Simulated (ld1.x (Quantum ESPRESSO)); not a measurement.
## uranium: excitation energies, all-electron against TM

```json
{
 "Element": "uranium",
 "Generator": "ld1.x (Quantum ESPRESSO) 7.5",
 "Type": "norm-conserving Troullier–Martins (Kleinman–Bylander form)",
 "Functional": "Wu–Cohen",
 "Relativity": "scalar-relativistic",
 "Frozen core": "[Xe] 4f14 5d10",
 "Valence charge": "14",
 "Reference configuration": "5f3 6s2 6p6 6d1 7s2 7p0",
 "Partial waves": "6s (bound): rc 2.45 bohr; 6p (bound): rc 3.00 bohr; 6d (bound): rc 4.20 bohr; 5f (bound): rc 1.35 bohr",
 "Local potential": "all-electron potential smoothed inside 2.75 bohr (lloc = -1)",
 "Core correction": "Bessel-smoothed model core, default radius (core density twice the valence density)"
}
```

Occupied shells without a wave of their own: 7s. They enter only through the test configuration that unscreens the potential, and ld1.x also counts them in the model core charge.

Energies are relative to the spin-unpolarised reference configuration 5f3 6s2 6p6 6d1 7s2 7p0; without spin polarisation the order of configurations can differ from experiment. The frozen-core shift is the all-electron ΔE with the core orbitals held at their reference shape minus the fully relaxed ΔE.

ld1.x takes every shell without a wave as core, so the model core holds the 7s electrons as well and exchange and correlation see them twice. This cancels in the reference configuration, but the file is broken for other ones, and its errors say nothing about a proper core correction.

```
  valence configuration  charge  ΔE all-electron (eV)  error AE − PS (meV)  frozen-core shift (meV)
5f3 6s2 6p6 6d1 7s1 7p0      +1                 6.743                 +743                     +3.9
5f3 6s2 6p6 6d1 7s0 7p0      +2                18.728                +1513                     +9.8
5f3 6s2 6p6 6d0 7s0 7p0      +3                36.839                +1802                      +15
5f3 6s2 6p6 6d2 7s1 7p0       0                 1.992                 +611                     +2.4
5f3 6s2 6p6 6d2 7s0 7p0      +1                 8.227                +1302                     +6.8
5f3 6s2 6p6 6d0 7s2 7p0      +1                 5.438                  -25                     +1.6
5f3 6s2 6p6 6d1 7s0 7p1      +1                10.810                +1608                     +5.3
```

The potential misses its own reference levels by up to 0.7 eV.

The run behind this took 4 s (wall time) on one thread (processor not recorded).
